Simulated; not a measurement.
One start relaxed at several levels (unnamed code in def2-TZVP; the program runs unrestricted): CrS, multiplicity 5.

```xyz
2

Cr     0.0137    -0.0372    -1.1219
S     -0.0137     0.0372     1.1219
```
Charge 0, spin multiplicity 5.

Bonds are judged by distance (1.2 times the sum of covalent radii, 1.32 for bridging hydrogen, 1.5 where pieces are held stiffly; atoms across a flat four-ring of two O, N, S or halogen bridges, and doubly bridged s-block atoms, are not joined).

The multiplicity alone is fixed; the levels may sit in different spatial states. CCSD(T) was run as well and is left out as doubtful (T1 = 0.054).

| level | first stationary point | lowering from it (kcal/mol) | final structure | point group | Cr–S bonds (Å) | lowest mode (cm⁻¹) | rough cost (core-s, shared machine) |
|---|---|---|---|---|---|---|---|
| PBE | minimum | 0.0 | same bonds | C∞v | 2.071 | 465 | 70 |
| r2SCAN | minimum | 0.0 | same bonds | C∞v | 2.096 | 436 | 200 |
| B3LYP (VWN5) | minimum | 0.0 | same bonds | C∞v | 2.118 | 410 | 100 |
| PBE0 | minimum | 0.0 | same bonds | C∞v | 2.124 | 400 | 100 |

No other multiplicity that converged ends lower.
PBE: <S²> is 6.30 against 6.00 for a pure state, so the energy is that of a mixture of spin states.
r2SCAN, B3LYP (VWN5): <S²> is 6.49 against 6.00 for a pure state, so the energy is that of a mixture of spin states.
PBE0: <S²> is 6.60 against 6.00 for a pure state, so the energy is that of a mixture of spin states.
